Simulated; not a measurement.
The numbers below are computed, except where a source is named.
Problem. These are the eigenvalues of the occupied orbitals of an atom or ion with whole-number occupations (Ry). Level of theory: Dirac Kohn-Sham, exchange-only PBE, spin-unpolarised, spherical densities, finite nucleus; Fermi nuclear charge, rms radius of each element as measured or else 0.836 A^(1/3) + 0.57 fm (a radial shooting solver on a logarithmic mesh with Libxc functionals).

1s1/2: -7637.446
2s1/2: -1402.939
2p1/2: -1351.882
2p3/2: -1125.867
3s1/2: -348.5304
3p1/2: -325.1227
3p3/2: -273.6782
3d3/2: -235.6190
3d5/2: -224.9482
4s1/2: -86.06920
4p1/2: -75.63063
4p3/2: -62.53349
4d3/2: -45.63098
4d5/2: -43.19775
4f5/2: -21.07153
4f7/2: -20.46660
5s1/2: -18.52180
5p1/2: -14.63393
5p3/2: -11.75992
5d3/2: -6.10583
5d5/2: -5.69802
6s1/2: -3.35915
6p1/2: -2.32790
6p3/2: -1.90792

Which element is it, and in what charge state? The configuration may be excited. Open shells, if any, fill j = l - 1/2 first.

Solution. Z = 88, radium, charge +2: Ra2+ in [Rn]. The list shows which subshells hold electrons but not how many an open one holds; the 1s level, -3818.7 hartree, gives Z - s = 87.4 by -(Z - s)^2/2, which with screening and relativity narrows Z to a few neighbours, and the depths of the outer levels then fix element, charge and occupations together.

The calculation behind this needed 0.19 s of wall time on one thread (processor not recorded).
